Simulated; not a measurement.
## Molecular dynamics of ClH3Sn

input.yaml

```yaml
crystal:
  periodic: [false, false, false]
  atoms:
    - { symbol: Sn, position_ang: [-0.004926, 0.001007, -0.055924] }
    - { symbol: Cl, position_ang: [0.00263, -0.00504, 2.312133] }
    - { symbol: H, position_ang: [1.727889, -0.025061, -0.460302] }
    - { symbol: H, position_ang: [-0.745408, 1.509636, -0.528392] }
    - { symbol: H, position_ang: [-0.712259, -1.455233, -0.350596] }
basis:
  gaussian: { orbitals: def2-SVP }
hamiltonian:
  xc: pbe0
  dispersion: d4
md:
  timestep: 3.0
  n_steps: 40
  ensemble: nvt_nose_hoover
  temperature: 1500.0
  initial_velocities: maxwell_boltzmann
  seed: 102648
  nose_hoover: { tau: 300.0, chain_length: 1 }
```

Command:

```bash
$ dft run input.yaml --threads 1 --pin off --max-ram 2048MiB --backend cpu --events-out ev --progress --plain --runs-dir out
```

It goes on from the last frame of an earlier run, with new velocities.

Output, in part (step lines, the closing report, with atoms numbered from 0):

```
md step     0: t =     0.00 fs  T =  1500.0 K  F+E_penalty+E_count = -18395.27554716 eV  E_kin = 0.581670 eV  conserved = -18394.69387716 eV  (21 SCF iters)
[... lines left out ...]
Total energy: -18395.01817669 eV, -676.0044494021 hartree
Atom 0 at    -0.002270     0.009973    -0.043638 Å, force    -1.409084    -1.126334    -0.679111 eV/Å
Atom 1 at     0.004117    -0.021003     2.274077 Å, force    -0.527861     0.191224     0.894791 eV/Å
Atom 2 at     1.605694    -0.182504    -0.021274 Å, force     1.469151     0.199647    -0.692568 eV/Å
Atom 3 at    -0.948701     1.194669    -0.815834 Å, force     0.248727     0.348007     0.210671 eV/Å
Atom 4 at    -0.751922    -1.477310    -0.610703 Å, force     0.219067     0.387455     0.266218 eV/Å
Dipole moment:     0.035920     0.133481    -0.527548 e Å
```

The steps, from the saved trajectory:

```tsv
time (fs)	T (K)	potential energy less start (eV)	conserved less start (meV/atom)
0	1500	0.000	0.00
3	1486	0.004	-0.21
6	1073	0.179	2.72
9	618	0.359	3.43
12	406	0.447	4.50
15	549	0.383	2.85
18	822	0.270	1.48
21	999	0.209	2.83
24	1040	0.181	0.29
27	828	0.277	3.13
30	710	0.326	3.65
33	844	0.267	2.32
36	971	0.215	1.63
39	1086	0.179	3.22
42	1216	0.117	0.89
45	1126	0.161	2.62
48	1018	0.201	2.10
51	865	0.253	0.58
54	500	0.413	4.13
57	310	0.484	3.63
60	418	0.441	3.27
63	684	0.338	3.35
66	1134	0.159	2.21
69	1450	0.024	-0.38
72	1434	0.044	2.10
75	1221	0.123	1.14
78	772	0.311	3.69
81	484	0.425	4.18
84	457	0.427	2.39
87	600	0.386	5.11
90	975	0.222	1.38
93	1194	0.139	1.48
96	1189	0.144	1.88
99	1082	0.185	1.62
102	816	0.296	2.92
105	685	0.354	4.26
108	857	0.277	1.86
111	960	0.240	2.27
114	1085	0.200	3.71
117	1263	0.106	-1.59
120	946	0.257	4.00
```

The run went to its last step. The conserved energy wandered by up to 5.1 meV per atom (net 4.0 meV per atom), which is poor conservation. The mean temperature of the second half is 37 % below the set value. A step of 3 fs is long for free X–H stretches (periods near 10 fs) and can bias their spread and the temperature. A run of 0.12 ps of so small a system gives no equilibrium averages.

The same pairs are bonded in the first frame and the last. Pairs count as bonded within 1.25 times the sum of covalent radii (0.12 Å more for H–H).

Last frame:

```xyz
5
Properties=species:S:1:pos:R:3
Sn -0.002 0.010 -0.044
Cl 0.004 -0.021 2.274
H 1.606 -0.182 -0.021
H -0.949 1.195 -0.816
H -0.752 -1.477 -0.611
```

Run time: 69 s on 1 thread of Arm Neoverse V2, on a shared host, peak memory 0.11 GiB.
